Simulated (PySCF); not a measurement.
The same groups moved round the core (naphthalene chloro+silyl). All species are isolated molecules in the gas phase. Strings in code marks are SMILES.

The four lowest singlet excitations (Tamm–Dancoff). The numbers are results of B3LYP-D3(BJ)/def2-TZVP // PBE0-D4/def2-SVP in PySCF, not measurements. B3LYP has the VWN-RPA correlation part, as in Gaussian. Excitations are Tamm–Dancoff values on a coarser integration grid. The basis has no diffuse functions, so Rydberg states are missing or too high.

| state | energy (eV) | wavelength (nm) | oscillator strength |
|---|---|---|---|
| S1 | 4.20 | 296 | 0.012 |
| S2 | 4.48 | 277 | 0.027 |
| S3 | 5.50 | 225 | 0.049 |
| S4 | 5.76 | 215 | 0.454 |

Task: Which member gives these states?
(A) `[SiH3]c1ccc(Cl)c2ccccc12`
(B) `[SiH3]c1cccc2c(Cl)cccc12`
(C) `[SiH3]c1ccc2ccc(Cl)cc2c1`
(D) `[SiH3]c1cccc2cccc(Cl)c12`

Result: C, `[SiH3]c1ccc2ccc(Cl)cc2c1`
